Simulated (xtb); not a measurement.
O2Se, charge +1, doublet, at a GFN2-xTB geometry (a state made from the parent by changing its charge; the spin is typed, not shown lowest); GFN2-xTB (xtb).

This input is right and runs as meant.

Input for xtb:
```
$ xtb mol.xyz --gfn 2 --chrg 1 --uhf 1 --json

# file mol.xyz
3

O     -1.34226404     0.45689309     0.02344571
Se     0.01210111    -0.24483605    -0.02051161
O      1.29083433     0.58366013     0.06372865
```

It converges to -10.63963 Eh.

Edit:
```diff
-$ xtb mol.xyz --gfn 2 --chrg 1 --uhf 1 --json
+$ xtb mol.xyz --gfn 3 --chrg 1 --uhf 1 --json
```

Task: What happens when this is run?

Result: --gfn 3 names no method. The program accepts it and gives the same energy as the correct input, -10.63963 Eh, so here the slip does no harm.

Edit:
```diff
-$ xtb mol.xyz --gfn 2 --chrg 1 --uhf 1 --json
+$ xtb mol.xyz --gfn 2 --chrg 2 --uhf 1 --json
```

Task: What does the program do after this edit?

Result: The charge was typed as 2. The electron count is now even, so `--uhf 1` cannot be met, and the program computes the closed-shell dication. The run ends without an error, but with the wrong result: -9.76143 Eh against -10.63963 Eh for the correct input (551.1 kcal/mol). Signs: gap 1.53 eV in place of 2.69 eV; gradient norm 0.091 Eh/bohr in place of 0.000 Eh/bohr.

Edit:
```diff
-$ xtb mol.xyz --gfn 2 --chrg 1 --uhf 1 --json
+$ xtb mol.xyz --gfn 2 --chrg 1 --uhf 1 --alpb chcl2 --json
```

Task: Predict the outcome of the edited job.

Result: The solvent name is misspelt. The program stops before any SCF cycle: `-1- solv_model_loadInternalParam: solvent: 'chcl2' is not parametrized`.

Edit:
```diff
-O     -1.34226404     0.45689309     0.02344571
+O    -0.39420843   -0.03431731   -0.00732441
```

Task: What happens when this is run?

Result: Atom 1 was placed far too close to atom 2. The run ends without an error, but with the wrong result: 38.78596 Eh against -10.63963 Eh for the correct input (49.43 Eh). Signs: gap 4.95 eV in place of 2.69 eV; gradient norm 239.896 Eh/bohr in place of 0.000 Eh/bohr.
